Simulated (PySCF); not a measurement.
Heteroatom series: thiophene-heterole dimer. Gas-phase values, no solvent. One relaxed conformer stands for each flexible species; it need not be the lowest. Strings in code marks are SMILES.

The four lowest singlet excitations (Tamm–Dancoff). Computed with PySCF with PBE-D3(BJ)/def2-TZVP // PBE0-D3(BJ)/def2-SVP. Excitations are Tamm–Dancoff values on a coarser integration grid. The basis has no diffuse functions, so Rydberg states are missing or too high.

| state | energy (eV) | wavelength (nm) | oscillator strength |
|---|---|---|---|
| S1 | 3.86 | 321 | 0.599 |
| S2 | 4.14 | 300 | 0.004 |
| S3 | 4.45 | 279 | 0.029 |
| S4 | 4.59 | 270 | 0.000 |

Problem. Which member gives these states?
(A) `CC1(C)C=CC=C1c1cccs1` (C–C–C–S torsion 179°)
(B) `C1=[CH][SnH2][C](c2cccs2)=C1` (Sn–C–C–S torsion 0°)
(C) `B1C=CC=C1c1cccs1` (C–C–C–S torsion 0°)
(D) `c1c[nH]c(-c2cccs2)c1` (N–C–C–S torsion 0°)

Solution. A, `CC1(C)C=CC=C1c1cccs1` (C–C–C–S torsion 179°)
